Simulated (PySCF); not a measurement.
Isomers of C3H7NOSi.

All values: CAM-B3LYP/def2-SVPD (PySCF) at GFN2-xTB geometries, gas phase, one conformer each. Core orbitals are frozen in the response; Δα² is half the sum of the squared differences of the principal polarisabilities.

(1) Rank by dipole moment, lowest first.
A. `[CH2:1]=[N:2][CH2:3][SiH2:4][CH:5]=[O:6]` with C1–N2–C3–Si4 113°, N2–C3–Si4–C5 54°, C3–Si4–C5–O6 145°
B. `[NH2:1][Si@H:2]1[CH:3]=[CH:4][CH2:5][O:6]1` with H–N1–Si2–C3 -135° and 90°
C. `[OH:1][Si@H:2]1[CH:3]=[CH:4][CH2:5][NH:6]1` with H–O1–Si2–C3 -54°, O1–Si2–C3–C4 126°, C3–C4–C5–N6 -8°, C4–C5–N6–Si2 16°, O1–Si2–N6–C5 -138°

(2) Rank by HOMO–LUMO gap, highest first.
A. `[CH2:1]=[N:2][CH2:3][SiH2:4][CH:5]=[O:6]` with C1–N2–C3–Si4 113°, N2–C3–Si4–C5 54°, C3–Si4–C5–O6 145°
B. `[NH2:1][Si@H:2]1[CH:3]=[CH:4][CH2:5][O:6]1` with H–N1–Si2–C3 -135° and 90°
C. `[CH2:1]=[N:2][C@@H:3]1[O:4][CH2:5][SiH2:6]1` with C1–N2–C3–O4 5°

## Answers

(1) B (0.82 D), C (2.07 D), A (3.98 D).

(2) B (9.78 eV), C (9.17 eV), A (7.92 eV).

All values together:

| SMILES | μ (D) | HOMO (eV) | LUMO (eV) | α (Å³) | Δα (Å³) |
| --- | --- | --- | --- | --- | --- |
| C=NC[SiH2]C=O | 3.98 | -8.27 | -0.35 | 11.08 | 4.69 |
| N[Si@H]1C=CCO1 | 0.82 | -8.81 | 0.97 | 10.00 | 3.21 |
| O[Si@H]1C=CCN1 | 2.07 | -8.33 | 0.84 | 10.04 | 3.40 |
| C=N[C@@H]1OC[SiH2]1 | 1.94 | -8.67 | 0.50 | 10.79 | 3.52 |

Conformers: `[CH2:1]=[N:2][CH2:3][SiH2:4][CH:5]=[O:6]` with C1–N2–C3–Si4 113°, N2–C3–Si4–C5 54°, C3–Si4–C5–O6 145°; `[NH2:1][Si@H:2]1[CH:3]=[CH:4][CH2:5][O:6]1` with H–N1–Si2–C3 -135° and 90°; `[OH:1][Si@H:2]1[CH:3]=[CH:4][CH2:5][NH:6]1` with H–O1–Si2–C3 -54°, O1–Si2–C3–C4 126°, C3–C4–C5–N6 -8°, C4–C5–N6–Si2 16°, O1–Si2–N6–C5 -138°; `[CH2:1]=[N:2][C@@H:3]1[O:4][CH2:5][SiH2:6]1` with C1–N2–C3–O4 5°.

Run times: 4 timed runs behind this (TDDFT CAM-B3LYP/def2-SVPD; inputs of 13 atoms) took 38 to 54 s of wall time each, on one thread of Arm Neoverse N1 or Arm Neoverse V1. The hosts were shared with other jobs.
